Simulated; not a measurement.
Task: Species: the lawrencium ion Lr16+. Configuration: [Hg] 5f7 (the NIST ground configuration). Method: scalar-relativistic Kohn-Sham, LDA (Slater exchange, VWN5 correlation), spin-polarised, spherical densities, finite nucleus; open shells are filled with parallel spins first (spin-orbit coupling, left out, can overturn this in heavy ions); Fermi nuclear charge, rms radius 5.95 fm (estimated from 0.836 A^(1/3) + 0.57 fm); computed with a radial shooting solver on a logarithmic mesh with Libxc functionals. Some entries of the table are withheld. Estimate them.

| orbital | occ. | eigenvalue (Ry) | r(max) (bohr) | <r> (bohr) |
|---|---|---|---|---|
| 1s down | 1 | -11316.35 | 0.006499 | 0.01143 |
| 1s up | 1 | -11316.35 | 0.006499 | 0.01143 |
| 2s up | 1 | -2233.763 | 0.04018 | 0.04793 |
| 2s down | 1 | -2233.755 | 0.04018 | 0.04793 |
| 2p up | 3 | -1775.280 | 0.03567 | 0.04634 |
| 2p down | 3 | -1775.273 | 0.03567 | 0.04634 |
| 3s up | 1 | -601.4632 | 0.1148 | 0.1242 |
| 3s down | 1 | -601.3421 | 0.1148 | 0.1242 |
| 3p up | 3 | -477.3297 | 0.1206 | 0.1312 |
| 3p down | 3 | -477.2012 | 0.1206 | 0.1312 |
| 3d up | 5 | -387.8808 | 0.09920 | 0.1202 |
| 3d down | 5 | -387.7748 | 0.09919 | 0.1201 |
| 4s up | 1 | -180.1995 | 0.2543 | 0.2658 |
| 4s down | 1 | -180.1118 | 0.2544 | 0.2658 |
| 4p up | 3 | -139.7994 | 0.2777 | 0.2916 |
| 4p down | 3 | -139.7170 | 0.2777 | 0.2916 |
| 4d up | 5 | -105.7198 | 0.2800 | 0.3009 |
| 4d down | 5 | -105.6281 | 0.2800 | 0.3008 |
| 4f up | 7 | -71.97023 | 0.2378 | 0.2890 |
| 4f down | 7 | -71.84431 | 0.2379 | 0.2888 |
| 5s up | 1 | -60.10860 | 0.5126 | 0.5314 |
| 5s down | 1 | -59.75609 | 0.5118 | 0.5302 |
| 5p up | 3 | -46.78312 | (1) | 0.6010 |
| 5p down | 3 | -46.36440 | (2) | 0.5998 |
| 5d up | 5 | -34.58877 | 0.6341 | 0.6752 |
| 5d down | 5 | -34.13556 | 0.6326 | 0.6743 |
| 6s up | 1 | -25.81241 | 0.9960 | 1.020 |
| 6s down | 1 | -25.42608 | 0.9980 | 1.025 |
| 5f up | 7 | -22.90564 | 0.7127 | 0.7921 |
| 5f down | 0 | -22.44768 | 0.7113 | 0.7939 |

Result: 
(1) 5p up r(max) (bohr): 0.5755
(2) 5p down r(max) (bohr): 0.5743

Run time: the calculation behind this needed 0.4 s on one thread (processor not recorded).
